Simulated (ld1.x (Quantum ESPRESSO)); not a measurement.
# Cutoff test, barium, TM

ld1.x (Quantum ESPRESSO) 7.5 input, shortened:

```
&input
   title='Ba', zed=56., rel=1, dft='WC', iswitch=3,
   config='[Xe] 4f-2 5d0 6s0 6p0'
 /
 &inputp
   pseudotype=2, tm=.true., lloc=3,
   nlcc=.true., new_core_ps=.true., rcore=1.35
 /
4
5S  1  0   2.00   0.00  2.35  2.35  0.0
5P  2  1   6.00   0.00  2.40  2.40  0.0
5D  3  2   0.00   0.00  2.70  2.70  0.0
4F  4  3  -2.00   0.05  2.85  2.85  0.0
 &test
   configts(1)='5s2 5p6 5d0 6s0 6p0'
 /
```

The pseudo-atom Hamiltonian at the reference potential is diagonalised in spherical Bessel functions j_l(qr) that vanish at 20 bohr, with q² up to the cutoff. All-electron valence levels (Ry): 5s -3.3842, 6s -0.8987, 5p -2.2737, 6p -0.6535, 5d -0.9448.

How do the lowest levels (Ry) of each channel move with the cutoff, and are there ghosts?

```csv
cutoff (Ry),s #1,s #2,s #3,s #4,p #1,p #2,p #3,p #4,d #1,d #2,d #3,f #1,Σ f·Δε (mRy)
8,-3.3266,-0.7572,-0.3369,-0.1739,-38.3665,-2.2544,-0.5816,-0.2806,-0.9455,-0.3577,-0.1954,-0.2823,236.0
12,-3.3724,-0.7690,-0.3407,-0.1769,-88.6321,-2.2620,-0.5971,-0.2860,-0.9471,-0.5156,-0.3211,-0.2824,98.7
18,-3.3929,-1.2787,-0.6492,-0.3137,-115.1951,-2.2726,-0.6019,-0.2876,-6.0488,-0.9469,-0.3562,-0.2828,27.8
25,-5.4794,-3.3785,-0.7431,-0.3325,-117.0664,-2.2743,-0.6048,-0.2886,-8.8023,-0.9470,-0.3568,-0.2831,13.0
35,-8.3867,-3.3843,-0.7509,-0.3346,-117.2398,-2.2744,-0.6113,-0.2911,-10.4854,-0.9470,-0.3573,-0.2833,0.9
45,-8.9960,-3.3844,-0.7532,-0.3354,-117.5635,-2.2744,-0.6165,-0.2936,-10.8995,-0.9470,-0.3575,-0.2837,0.2
400,-9.0960,-3.3845,-0.7536,-0.3355,-117.7131,-2.2744,-0.6207,-0.2957,-10.9621,-0.9470,-0.3575,-0.2841,0.0
```

Result: ghost states, extra bound levels that the all-electron valence spectrum of the same l lacks: p at -1601.6 eV, d at -149.1 eV, s at -123.8 eV (a true bound ghost makes a file unfit for plane-wave use); 10 mRy is reached at 30 Ry and 1 mRy at 35 Ry.

Its largest configuration-test error is -4304 meV.

Run time: the run behind this took 2.4 s of wall time on one thread (processor not recorded).
